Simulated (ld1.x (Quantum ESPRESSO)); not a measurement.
# La (Z = 57) TM: all-electron and pseudo phase curves

ld1.x (Quantum ESPRESSO) 7.5 input, shortened:

```
&input
   title='La', zed=57., rel=1, dft='PBESOL', iswitch=3,
   config='[Xe] 4f0 5d1 6s2 6p0'
 /
 &inputp
   pseudotype=2, tm=.true., lloc=1,
   nlcc=.true., new_core_ps=.true.
 /
4
5S  1  0   2.00   0.00  2.65  2.65  0.0
5D  3  2   1.00   0.00  3.35  3.35  0.0
4F  4  3   0.00   0.00  0.90  0.90  0.0
5P  2  1   6.00   0.00  2.80  2.80  0.0
 &test
   configts(1)='4f0 5s2 5p6 5d1 6s2 6p0'
 /
```

Occupied shells without a wave of their own: 6s. They enter only through the test configuration that unscreens the potential, and ld1.x also counts them in the model core charge.

The phase is arctan(r·u′/u) with u = r·R(r), unwrapped; energies in Ry, scanned from -5 to 5 Ry. A pole is an energy at which the radial function vanishes at the test radius. The pseudo phase is shifted by a multiple of π to meet the all-electron one at the reference energy, and phase errors are pseudo minus all-electron; the curves can meet again beyond the range given. Levels narrower than the energy grid can be missing from the lists of poles.

For each channel, where are the poles, and over which energies does the pseudopotential scatter like the atom?

| channel | radius (bohr) | reference energy (Ry) | poles, all-electron | poles, pseudo | unbroken range about the reference energy with phases within 0.05 rad | phase error 1 Ry above the reference energy (rad) |
| --- | --- | --- | --- | --- | --- | --- |
| s | 3.67 | -2.86 | -2.85, 1.19 | -2.85, 1.00, 4.66 | below -0.6 | -0.001 |
| p | 3.67 | -1.65 | -1.59, 2.04 | -1.59, 1.67 | below -0.2 | -0.009 |
| d | 3.67 | -0.23 | 0.14, 3.62 | 0.14, 3.46 | below 1.3 | -0.005 |
| f | 3.67 | -0.32 | -0.30, 2.13 | -0.30, 2.20 | below 2.9 | -0.012 |

ld1.x takes every shell without a wave as core, so the model core holds the 6s electrons as well and exchange and correlation see them twice. This cancels in the reference configuration, but the file is broken for other ones, and its errors say nothing about a proper core correction.

Phases in the p channel:

```
E (Ry)  all-electron  pseudo
 -5.00         1.442   1.442
 -4.48         1.433   1.433
 -3.96         1.423   1.423
 -3.44         1.409   1.409
 -2.92         1.390   1.390
 -2.40         1.359   1.358
 -1.88         1.241   1.240
 -1.36        -1.741  -1.743
 -0.84        -1.851  -1.856
 -0.32        -2.015  -2.040
  0.20        -2.678  -2.944
  0.72        -4.212  -4.359
  1.24        -4.556  -4.620
  1.76        -4.673  -4.727
  2.28        -4.742  -4.809
  2.80        -4.803  -4.923
  3.32        -4.882  -5.290
  3.84        -5.052  -7.211
  4.36        -5.982  -7.650
  4.88        -7.447  -7.759
```

The calculation behind this took 2.3 s (wall time) on one thread (processor not recorded).
